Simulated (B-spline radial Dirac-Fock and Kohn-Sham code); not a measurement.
Method: Dirac-Fock ΔSCF + Breit + QED. Computed with a radial atomic solver. Free atoms and ions in their tabulated ground configurations, energies from the vacuum level.

Problem. Order these levels by binding energy, lowest first.
A. Al⁺ 2p3/2
B. Rn⁶⁺ 5d5/2
C. Ru⁵⁺ 4p1/2
D. Ra⁴⁺ 5d5/2
E. Cm⁵⁺ 5f
F. Er³⁺ 5p1/2

Solution. F (65.20 eV), E (68.75 eV), A (90.47 eV), D (113.1 eV), B (122.6 eV), C (125.8 eV).
